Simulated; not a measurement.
Compare A (`C[SiH](Cl)C#CO`) with its isomer B (`C=C1C[Si]1(O)Cl`).

Computed with an electronic-structure code on PBE0-D4/def2-TZVP structures; ΔE is electronic, products minus reactants. CCSD(T)/CBS adds triple-zeta CCSD(T) − MP2 to the extrapolated MP2 energy (def2 sets, frozen cores). DFT in def2-TZVPP. B3LYP here is the variant with VWN-RPA as its local correlation; programs differ in this. One conformer a species, not always the lowest.

Problem. Which isomer does CCSD(T)/CBS put lower? Give the gap. (Estimate.)

Solution. The calculation gave: B, by 20.3 kcal/mol.

Problem. Give E(B) − E(A) in kcal/mol with CCSD/def2-TZVPP, r2SCAN-D4, MP2/def2-TZVPP, CCSD(T)/def2-TZVPP, B2PLYP, B3LYP, B3LYP-D4. (Best estimate.)

Solution. The program gave: CCSD/def2-TZVPP -19.3, r2SCAN-D4 -21.5, MP2/def2-TZVPP -19.3, CCSD(T)/def2-TZVPP -19.7, B2PLYP -18.1, B3LYP -18.0, B3LYP-D4 -19.1. None reverses the order clearly.

Largest T1 diagnostic: 0.011.

The D4 term adds −1.1 kcal/mol with B3LYP and −0.6 kcal/mol with PBE0; it sums over pairs of atoms, weighted by their polarisabilities, and B3LYP, whose exchange is more repulsive, gets the larger term. In def2-TZVPP, CCSD(T) changes the Hartree–Fock value by −5.6 kcal/mol (the triples alone add −0.4 kcal/mol) and MP2 changes it by −5.2 kcal/mol.

Wall-clock times of runs on species here (11 atoms): PBE0-D4/def2-TZVPP single point (2 runs), 3.8 to 4.1 s each; r2SCAN-D4/def2-TZVPP single point (2 runs), 6 to 6.5 s each; PBE0-D4/def2-TZVP relaxation (2 runs), 34 to 90 s each; CCSD(T)/def2-TZVPP single point (2 runs), 4.3 to 4.6 min each. They ran on 4 threads of Arm Neoverse V1. The hosts were shared, so the times are rough. The program was a development build.
